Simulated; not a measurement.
Hs IV, 105 electrons, occupied as [Rn] 5f14 6d4 7s1.

All-electron calculation, Dirac Kohn-Sham, PBE, spin-unpolarised, spherical densities, point nucleus; open shells fill j = l - 1/2 first. Program: a radial shooting solver on a logarithmic mesh with Libxc functionals.

Energy parts (eV):
| part | energy |
|---|---|
| total | -1169082.22 |
| kinetic | 1633019.17 |
| electron-nucleus | -3202651.31 |
| Hartree | 418338.64 |
| exchange-correlation | -17788.72 |

Orbitals (lengths in bohr, moments of r in powers of bohr):
orbital  occ.  eigenvalue (eV)      <r^2>  small-component weight
1s1/2       2        -174527.5  0.0001581                1.90e-01
2s1/2       2        -34862.22   0.002267                4.63e-02
2p1/2       2        -33732.92   0.001494                4.65e-02
2p3/2       4        -24865.89   0.002648                3.59e-02
3s1/2       2        -9254.922    0.01492                1.62e-02
3p1/2       2        -8753.055    0.01317                1.61e-02
3p3/2       4        -6625.948    0.01917                1.30e-02
3d3/2       4        -5906.245    0.01409                1.29e-02
3d5/2       6        -5528.154    0.01562                1.22e-02
4s1/2       2        -2603.963    0.06739                6.23e-03
4p1/2       2        -2370.086    0.06600                6.11e-03
4p3/2       4        -1773.145    0.09056                4.91e-03
4d3/2       4        -1427.150    0.08660                4.68e-03
4d5/2       6        -1327.590    0.09371                4.43e-03
4f5/2       6        -872.4743    0.08152                4.08e-03
4f7/2       8        -843.6531    0.08468                3.97e-03
5s1/2       2        -668.2751     0.2653                2.29e-03
5p1/2       2        -567.9942     0.2787                2.18e-03
5p3/2       4        -402.6271     0.3810                1.69e-03
5d3/2       4        -261.6798     0.4397                1.46e-03
5d5/2       6        -237.9418     0.4778                1.36e-03
5f5/2       6         -75.4759     0.7370                9.12e-04
5f7/2       8         -70.9836     0.7762                8.73e-04
6s1/2       2        -135.4045      1.168                6.30e-04
6p1/2       2        -102.0041      1.376                5.34e-04
6p3/2       4         -71.0237      2.032                3.63e-04
6d3/2       4         -34.8510      3.548                2.04e-04
6d5/2       0         -32.3943      3.956                1.82e-04
7s1/2       1         -33.1368      6.332                1.20e-04

The highest occupied level is 7s1/2 at -33.137 eV. Summed over all electrons, <r^2> = 54.62 bohr^2, which gives a Langevin (diamagnetic) susceptibility term of -43.3 x 10^-6 cm^3/mol. The density falls to 0.001 e/bohr^3 at r = 3.75 bohr. For comparison, the ionisation energy in NIST's Atomic Spectra Database is 37.7 eV (semi-empirical). In exact Kohn-Sham theory the highest level is minus the ionisation energy, but local and semilocal functionals leave it too shallow, through self-interaction and a potential that decays too fast; potentials with the right tail come closer.

Beside tabulated values, note that spin-unpolarised runs miss the spin-polarisation part of the exchange energy of open shells.

Timing: the run behind this took 0.12 s on one thread (processor not recorded).
